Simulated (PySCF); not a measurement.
Shifts of the heteroatoms

Molfile (atoms numbered from 1):
```
C8H7P
     RDKit          3D

 16 17  0  0  0  0  0  0  0  0999 V2000
   -2.1393   -0.5174    0.2207 C   0  0  0  0  0  0  0  0  0  0  0  0
   -2.0761    0.8679    0.2840 C   0  0  0  0  0  0  0  0  0  0  0  0
   -0.8688    1.5269    0.1184 C   0  0  0  0  0  0  0  0  0  0  0  0
    0.2805    0.7847   -0.0878 C   0  0  0  0  0  0  0  0  0  0  0  0
    1.9687    1.3834   -0.4099 P   0  0  0  0  0  0  0  0  0  0  0  0
    2.5285   -0.3409   -0.4403 C   0  0  0  0  0  0  0  0  0  0  0  0
    1.5189   -1.2210   -0.3585 C   0  0  0  0  0  0  0  0  0  0  0  0
    0.2213   -0.6203   -0.1543 C   0  0  0  0  0  0  0  0  0  0  0  0
   -0.9983   -1.2667   -0.0011 C   0  0  0  0  0  0  0  0  0  0  0  0
   -3.0906   -1.0138    0.3453 H   0  0  0  0  0  0  0  0  0  0  0  0
   -2.9775    1.4373    0.4565 H   0  0  0  0  0  0  0  0  0  0  0  0
   -0.8235    2.6058    0.1538 H   0  0  0  0  0  0  0  0  0  0  0  0
    2.2965    1.6192    0.9310 H   0  0  0  0  0  0  0  0  0  0  0  0
    3.5630   -0.5993   -0.5973 H   0  0  0  0  0  0  0  0  0  0  0  0
    1.6390   -2.2921   -0.4150 H   0  0  0  0  0  0  0  0  0  0  0  0
   -1.0497   -2.3446   -0.0569 H   0  0  0  0  0  0  0  0  0  0  0  0
  1  2  2  0
  2  3  1  0
  3  4  2  0
  4  5  1  0
  5  6  1  0
  6  7  2  0
  7  8  1  0
  8  9  2  0
  9  1  1  0
  8  4  1  0
  1 10  1  0
  2 11  1  0
  3 12  1  0
  5 13  1  0
  6 14  1  0
  7 15  1  0
  9 16  1  0
M  END
```

[PySCF: geometry: GFN2-xTB; PBE0/pcSseg-1 with gauge-including orbitals; relativity neglected; in vacuum; a single conformation]

Question: What are the ³¹P shifts?

Answer: 
```
atoms      environment  σ (ppm)  δ (ppm)
   P5  ring phosphorus    396.6    -58.5
```

Shieldings were converted by a linear fit to measured shifts: ³¹P (scatter 18.1 ppm rms vs H3PO4, solution or neat liquid). A few per cent of atoms miss by over 2 rms, more outside the fitted compound classes.

On a 600 MHz spectrometer ³¹P resonates near 242.9 MHz, so 1 ppm is 242.9 Hz.

Run time: the PBE0/pcSseg-1 NMR shielding run behind this (16 atoms in its input) took 58 s of wall time on one thread of Intel Xeon Platinum 8488C, with a peak memory of 0.86 GiB. The host was shared with other jobs, which can slow a run.
